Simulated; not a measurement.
Reaction (formal exchange of groups at the Se–C bond): `C[Se]CC=S` + `[SnH4]` → `C[Se][SnH3]` + `CC=S`

Calculated with an electronic-structure code (gas phase, PBE0-D4/def2-TZVP geometries, no zero-point term in ΔE). CCSD(T)/CBS is the MP2 limit (def2-TZVPP, def2-QZVPP) plus CCSD(T) − MP2 in def2-TZVPP, frozen cores. DFT in def2-TZVPP. B3LYP here is the variant with VWN-RPA as its local correlation; programs differ in this. def2 core potentials past Kr. For Se, Sn outer-core shells are correlated without core-valence functions, which leaves a few kJ/mol of doubt a bond. Scalar relativity is left out up to krypton. One conformer a species, not always the lowest.

(1) Is it downhill or uphill in electronic energy at CCSD(T)/CBS, and by how much? (An estimate is asked.)

(2) What do these levels give: PBE-D4, r2SCAN-D4, PBE0-D4, ωB97X-V, ωB97M-V, PBE0, B3LYP, MP2/def2-TZVPP, SCS-MP2/def2-TZVPP, CCSD/def2-TZVPP, MP2/def2-QZVPP, CCSD/CBS(def2)? (An estimate is asked.)

Largest T1 diagnostic among the species: 0.016.

## Answers

(1) The program gave: Downhill: ΔE = -25.4 kcal/mol.

(2) The program gave: PBE-D4 -22.2, r2SCAN-D4 -23.5, PBE0-D4 -23.8, ωB97X-V -24.2, ωB97M-V -24.2, PBE0 -24.8, B3LYP -25.6, MP2/def2-TZVPP -22.4, SCS-MP2/def2-TZVPP -23.1, CCSD/def2-TZVPP -23.8, MP2/def2-QZVPP -24.1, CCSD/CBS(def2) -26.6 kcal/mol.

From PBE to PBE0 (25 % exact exchange), in def2-TZVPP and without D4, ΔE moves by −1.5 kcal/mol. The D4 term adds +1.8 kcal/mol with B3LYP and +1.0 kcal/mol with PBE0; it sums over pairs of atoms, weighted by their polarisabilities, and B3LYP, whose exchange is more repulsive, gets the larger term.

Wall times of runs on species here (5 to 11 atoms): PBE-D4/def2-TZVPP single point (4 runs), 0.71 to 3.5 s each; B97M-V/def2-TZVPP single point (3 runs), 2.1 to 8.5 s each; PBE0-D4/def2-TZVP relaxation (4 runs), 2.6 to 55 s each; CCSD(T)/def2-TZVPP single point (4 runs), 4.3 s to 5.9 min each. They ran on 2 to 4 threads of AMD EPYC 7R13 or Arm Neoverse V1. The hosts were shared with other jobs. The program was a development build.
